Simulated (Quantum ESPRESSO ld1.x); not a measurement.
Problem. These are the eigenvalues of the occupied orbitals of an atom or ion with whole-number occupations (hartree). All-electron calculation, non-relativistic Kohn-Sham, LDA (Slater exchange, VWN5 correlation), spin-polarised, spherical densities, point nucleus. Program: ld1.x of Quantum ESPRESSO 7.5.

orbital  eigenvalue
1s         -3525.66
2s         -609.574
2p         -589.441
3s         -153.300
3p         -143.476
3d         -125.067
4s         -39.0309
4p         -34.5421
4d         -26.1721
4f         -14.6143
5s         -9.49508
5p         -7.78988
5d         -4.82996
6s         -2.49664
6p         -1.98973

Which element is it, and in what charge state? The configuration may be excited. Open shells, if any, are filled with parallel spins first.

Solution. Z = 90, thorium, charge +4: Th4+ in [Rn]. The list shows which subshells hold electrons but not how many an open one holds; the 1s level, -3525.7 hartree, gives Z - s = 84.0 by -(Z - s)^2/2, which with screening narrows Z to a few neighbours, and the depths of the outer levels then fix element, charge and occupations together.

The run behind this took 1.1 s of wall time on one thread (processor not recorded).
